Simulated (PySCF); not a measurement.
## Electron correlation in At (astatine, neutral)

[Xe] 4f14 5d10 6s2 6p5, 2P determinant. All numbers are calculated (PySCF 2.14, scalar relativity through the core potential, in def2-TZVP with the def2 core potential (60 electrons) (6s5p3d2f, 50 functions)). Frozen: 5s2 5p6 5d10; 7 electrons correlated.

MP2 pair energies summed by pair of shells (mhartree):

```
 pair  energy  share (%)
6p-6p  -62.08       61.9
6s-6p  -32.47       32.4
6s-6s   -5.68        5.7
```

Total MP2 correlation energy: -100.23 mhartree.

Same-spin part -22.96 and opposite-spin part -77.27 mhartree; SCS-MP2 scales them by 1/3 and 6/5 to -100.38 mhartree.

```tsv
level	correlation energy (mhartree)
CCSD	-116.18
(T)	-3.29
CCSD(T)	-119.47
```

Diagnostics: T1 = 0.0059, D1 = 0.0164, largest double amplitude 0.040.

Problem. Is a single reference adequate?

Solution. Yes, within this model without spin-orbit coupling: T1 lies below 0.03 and no double amplitude reaches 0.07.

Cost: of two timed runs behind this, the shorter took 0.04 s of wall time and the longer 1.3 s, on one thread of Arm Neoverse V1. The hosts were shared, so the times are rough. Work shared with other runs, such as the integrals, isn't counted.
